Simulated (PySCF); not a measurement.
PBE on Th⁵³⁺ (thorium, charge +53)

Configuration: [Kr] 4d1, 2D determinant. Calculation: PySCF 2.14, in an even-tempered Gaussian basis (18 s from 7.2 bohr⁻², ratio 2.5; 14 p from 9.3 bohr⁻², ratio 2.5; 8 d from 9.3 bohr⁻², ratio 2.5; 4 f from 38 bohr⁻², ratio 2.7; 3 g from 57 bohr⁻², ratio 2.7); scalar relativity by spin-free X2C-1e.

- Total energy: -24340.79 hartree
- One-electron energy: -28617.87 hartree
- Hartree (Coulomb) energy: 4628.02 hartree
- Exchange-correlation energy: -350.95 hartree
- ⟨S²⟩: 0.7500
- ⟨L²⟩: 6.001
- Sum of ⟨r⟩: 5.899 bohr
- Sum of ⟨r²⟩: 1.485 bohr²
- Traceless quadrupole moment −½Σ⟨3z² − r²⟩ along its main axis: 0.0309 e·bohr²

| shell | electrons | mean orbital energy (eV) | spread (eV) | rms radius, mean of both spins (bohr) |
| --- | --- | --- | --- | --- |
| 1s α | 1 | -112309.4 | 0 | 0.0158 |
| 1s β | 1 | -112309.4 | 0 | 0.0158 |
| 2s α | 1 | -23139.7 | 0 | 0.0639 |
| 2s β | 1 | -23138.1 | 0 | 0.0639 |
| 2p α | 3 | -19965.8 | 1.825 | 0.0599 |
| 2p β | 3 | -19964.5 | 3.180 | 0.0599 |
| 3s α | 1 | -7826.3 | 0 | 0.161 |
| 3s β | 1 | -7825.5 | 0 | 0.161 |
| 3p α | 3 | -6928.7 | 3.975 | 0.165 |
| 3p β | 3 | -6927.8 | 4.869 | 0.165 |
| 3d α | 5 | -6093.9 | 3.599 | 0.150 |
| 3d β | 5 | -6092.6 | 5.783 | 0.150 |
| 4s α | 1 | -3681.6 | 0 | 0.323 |
| 4s β | 1 | -3677.6 | 0 | 0.323 |
| 4p α | 3 | -3347.3 | 2.580 | 0.340 |
| 4p β | 3 | -3343.4 | 6.314 | 0.340 |
| 4d α | 1 | -3021.2 | 0 | 0.336 |

Spin-orbit coupling, absent here, splits the open shell strongly.

Densities and radii are taken from the X2C orbitals without a picture-change correction, which distorts them close to the nucleus.
